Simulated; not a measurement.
Values are calculated unless marked as measured or tabulated.
Rn15+, 71 electrons, occupied as [Xe] 4f14 5d3 (the NIST ground configuration). Level of theory: Dirac Kohn-Sham, BLYP, spin-unpolarised, spherical densities, finite nucleus; open shells fill j = l - 1/2 first; Fermi nuclear charge, rms radius 5.6915 fm (a radial shooting solver on a logarithmic mesh with Libxc functionals).

Radial electron density D(r) = 4 pi r^2 rho(r):

```
   r/bohr * D(r) (the largest magnitude, 163, reaches the edge; | marks zero)
 0.001179 |      *
  0.00156 |         *
 0.002081 |             *
 0.002753 |                  *
 0.003642 |                         *
 0.004858 |                                *
 0.006428 |                                      *
 0.008505 |                                          *
  0.01125 |                                          *
  0.01501 |                                       *
  0.01986 |                                     *
  0.02628 |                                        *
  0.03477 |                                                 *
  0.04637 |                                                      *
  0.06135 |                                                 *
  0.08118 |                                           *
   0.1074 |                                                *
   0.1433 |                                                  *
   0.1895 |                                    *
   0.2508 |                              *
   0.3345 |                                   *
   0.4426 |                        *
   0.5856 |            *
   0.7748 |       *
    1.033 |   *
    1.367 |*
    1.809 *
    2.394 *
```

D(r) has 4 maxima, at r = 0.00998, 0.0464, 0.129, 0.327 bohr, and minima at 0.0199, 0.0825, 0.233 bohr, inside which lie 2.04, 11.02, 30.21 electrons.

Run time: the calculation behind this needed 0.14 s of wall time on one thread (processor not recorded).
